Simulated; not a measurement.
K XI, configuration 1s1.5 2s2 2p5.5 (fractional occupations, a model configuration). Calculated with a radial shooting solver on a logarithmic mesh with Libxc functionals: Dirac Kohn-Sham, PBE, spin-unpolarised, spherical densities, finite nucleus; open shells fill j = l - 1/2 first; Fermi nuclear charge, rms radius 3.4349 fm.

Spin-orbit splittings of the eigenvalues, e(l+1/2) - e(l-1/2), with zeta = 2 splitting/(2l+1) and mean radii in bohr:

| shell | occ. | splitting (eV) | zeta (eV) | <r> j=l-1/2 | <r> j=l+1/2 |
|---|---|---|---|---|---|
| 2p | 5.5 | 3.402 | 2.268 | 0.3265 | 0.3287 |
| 3p | 0 | 0.6837 | 0.4558 | 0.9624 | 0.9658 |

The calculation behind this needed 0.06 s of wall time on one thread (processor not recorded).
